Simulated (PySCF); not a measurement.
Isomers of C2H8FNSi.

All values: PBE0/def2-SVPD (PySCF) at GFN2-xTB geometries, gas phase, one conformer each. Core orbitals are frozen in the response; Δα² is half the sum of the squared differences of the principal polarisabilities.

Problem. Rank by HOMO energy, lowest first.
A. `[NH2:1][SiH2:2][CH2:3][CH2:4][F:5]` with H–N1–Si2–C3 -48° and 175°, N1–Si2–C3–C4 -175°, Si2–C3–C4–F5 -60°
B. `[NH2:1][CH2:2][CH2:3][SiH2:4][F:5]` with H–N1–C2–C3 62° and -56°, N1–C2–C3–Si4 -60°, C2–C3–Si4–F5 72°
C. `[CH3:1][C@H:2]([F:3])[SiH2:4][NH2:5]` with C1–C2–Si4–N5 60°, C2–Si4–N5–H 180° and 41°
D. `[CH3:1][CH2:2][NH:3][SiH2:4][F:5]` with C1–C2–N3–Si4 86°, C2–N3–Si4–F5 49°

Solution. C (-7.51 eV), A (-7.39 eV), D (-7.10 eV), B (-6.97 eV).

Problem. Rank by HOMO–LUMO gap, lowest first.
A. `[CH3:1][CH2:2][Si@H:3]([NH2:4])[F:5]` with C1–C2–Si3–N4 -69°, C2–Si3–N4–H 57° and -161°
B. `[CH3:1][CH2:2][NH:3][SiH2:4][F:5]` with C1–C2–N3–Si4 86°, C2–N3–Si4–F5 49°
C. `[CH3:1][C@H:2]([F:3])[SiH2:4][NH2:5]` with C1–C2–Si4–N5 60°, C2–Si4–N5–H 180° and 41°
D. `[NH2:1][CH2:2][CH2:3][SiH2:4][F:5]` with H–N1–C2–C3 62° and -56°, N1–C2–C3–Si4 -60°, C2–C3–Si4–F5 72°

Solution. D (7.09 eV), B (7.43 eV), C (7.79 eV), A (7.98 eV).

All values together:

| SMILES | μ (D) | HOMO (eV) | LUMO (eV) | α (Å³) | Δα (Å³) |
| --- | --- | --- | --- | --- | --- |
| C[Si](C)(N)F | 2.45 | -7.45 | 0.36 | 8.63 | 1.46 |
| NCC[SiH2]F | 2.07 | -6.97 | 0.12 | 8.82 | 1.70 |
| N[SiH2]CCF | 1.89 | -7.39 | 0.34 | 9.01 | 1.81 |
| C[C@H](F)[SiH2]N | 1.25 | -7.51 | 0.28 | 9.02 | 1.28 |
| CC[Si@H](N)F | 2.40 | -7.61 | 0.36 | 8.59 | 1.31 |
| CCN[SiH2]F | 2.42 | -7.10 | 0.33 | 8.69 | 2.06 |

Conformers: `[CH3:1][Si:2]([CH3:3])([NH2:4])[F:5]` with C1–Si2–N4–H 70° and -71°; `[NH2:1][CH2:2][CH2:3][SiH2:4][F:5]` with H–N1–C2–C3 62° and -56°, N1–C2–C3–Si4 -60°, C2–C3–Si4–F5 72°; `[NH2:1][SiH2:2][CH2:3][CH2:4][F:5]` with H–N1–Si2–C3 -48° and 175°, N1–Si2–C3–C4 -175°, Si2–C3–C4–F5 -60°; `[CH3:1][C@H:2]([F:3])[SiH2:4][NH2:5]` with C1–C2–Si4–N5 60°, C2–Si4–N5–H 180° and 41°; `[CH3:1][CH2:2][Si@H:3]([NH2:4])[F:5]` with C1–C2–Si3–N4 -69°, C2–Si3–N4–H 57° and -161°; `[CH3:1][CH2:2][NH:3][SiH2:4][F:5]` with C1–C2–N3–Si4 86°, C2–N3–Si4–F5 49°.

Run times: 6 timed runs behind this (TDDFT PBE0/def2-SVPD; inputs of 13 atoms) needed 18 to 35 s of wall time each (median 18 s), on one thread of Arm Neoverse N1 or Arm Neoverse V2. The hosts were shared, so the times are rough.
